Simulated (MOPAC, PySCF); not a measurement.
(6,0) boron nitride tube piece `B1N2BN3BN4BN5BN6BN1B1NB2NB3NB4NB5NB6N1`, neutral singlet in the gas phase. The geometry has C6v symmetry (within 0.05 Å) and had no frequency check at the DFT level, so a distortion to lower symmetry isn't ruled out.

Cartesian coordinates (Å):
```xyz
36

B     -2.0817     1.2014    -1.4072
N     -1.2425     2.1513    -0.6872
B      0.0004     2.4037    -1.4056
N      1.2423     2.1518    -0.6851
B      2.0833     1.2024    -1.4035
N      2.4859     0.0006    -0.6835
B      2.0839    -1.2016    -1.4031
N      1.2437    -2.1515    -0.6843
B      0.0021    -2.4044    -1.4048
N     -1.2410    -2.1520    -0.6866
B     -2.0805    -1.2027    -1.4069
N     -2.4846    -0.0008    -0.6880
B     -2.3904    -0.0006     0.7703
N     -2.2077     1.2731     1.4499
B     -1.1961     2.0690     0.7710
N     -0.0021     2.5472     1.4516
B      1.1934     2.0696     0.7730
N      2.2045     1.2746     1.4537
B      2.3890     0.0009     0.7745
N      2.2051    -1.2727     1.4542
B      1.1947    -2.0687     0.7738
N     -0.0005    -2.5467     1.4524
B     -1.1948    -2.0694     0.7716
N     -2.2071    -1.2741     1.4502
H     -2.2460     1.2966    -2.6049
H      0.0014     2.5945    -2.6032
H      2.2498     1.2978    -2.6009
H      2.2507    -1.2975    -2.6004
H      0.0032    -2.5953    -2.6023
H     -2.2452    -1.2987    -2.6045
H     -2.1092     1.2160     2.4673
H     -0.0029     2.4325     2.4689
H      2.1043     1.2174     2.4710
H      2.1048    -1.2152     2.4714
H     -0.0015    -2.4317     2.4697
H     -2.1087    -1.2167     2.4676
```
Charge 0, spin multiplicity 1.

All levels are single points at this geometry (PBE-D3(BJ)/def2-SVP); Pople sets use spherical d functions. Orbital energies aren't observables, and empty levels follow the basis.

| level | HOMO (eV) | LUMO (eV) | gap (eV) | dipole (D) | vertical IE, Delta-SCF (eV) |
|---|---|---|---|---|---|
| B3LYP-D3(BJ)/def2-SVP in PySCF | -7.04 | -1.39 | 5.65 | 7.51 | 8.59 |
| PBE-D3(BJ)/def2-SVP in PySCF | -6.01 | -2.18 | 3.84 | 7.86 | – |
| HF/STO-3G in PySCF | -8.05 | 6.35 | 14.41 | 5.93 | – |
| AM1 in MOPAC | -9.82 | 0.04 | 9.86 | 2.17 | – |
| PM3 in MOPAC | -8.71 | 0.18 | 8.89 | 6.30 | – |
| PM6 in MOPAC | -9.25 | -0.37 | 8.88 | 3.86 | – |
| PM7 in MOPAC | -8.70 | -0.95 | 7.75 | 4.38 | – |
